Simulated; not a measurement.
Values are calculated unless marked as measured or tabulated.
The radon ion Rn3+, configuration [Hg] 6p3. Level of theory: Dirac Kohn-Sham, PBE, spin-unpolarised, spherical densities, point nucleus; open shells are shared between the two j in proportion to 2j + 1 (a radial shooting solver on a logarithmic mesh with Libxc functionals).

Normalised radial functions P(r) = r R(r) (large component), r in bohr:

| r | 5d3/2 |
|---|---|
| 0.0006786 | 0.0000 |
| 0.0009123 | 0.0000 |
| 0.001227 | 0.0001 |
| 0.001662 | 0.0001 |
| 0.002235 | 0.0003 |
| 0.003005 | 0.0005 |
| 0.00404 | 0.0010 |
| 0.005475 | 0.0021 |
| 0.007361 | 0.0042 |
| 0.009897 | 0.0086 |
| 0.01341 | 0.0176 |
| 0.01803 | 0.0349 |
| 0.02425 | 0.0667 |
| 0.03286 | 0.1230 |
| 0.04418 | 0.2069 |
| 0.0594 | 0.3118 |
| 0.07986 | 0.3985 |
| 0.1082 | 0.3833 |
| 0.1455 | 0.1763 |
| 0.1956 | -0.2078 |
| 0.2651 | -0.5543 |
| 0.3565 | -0.5050 |
| 0.4793 | 0.0325 |
| 0.6495 | 0.7506 |
| 0.8733 | 1.1140 |
| 1.174 | 0.9669 |
| 1.579 | 0.5604 |
| 2.139 | 0.2104 |
| 2.876 | 0.0496 |
| 3.867 | 0.0063 |
| 5.241 | 0.0003 |
| 7.046 | 0.0000 |

5d3/2: eigenvalue -79.796 eV, 2 radial nodes at r = 0.168, 0.473 bohr, <r> = 1.05 bohr, 90 % of the charge inside 1.55 bohr.

Timing: the run behind this took 0.25 s (wall time) on one thread (processor not recorded).
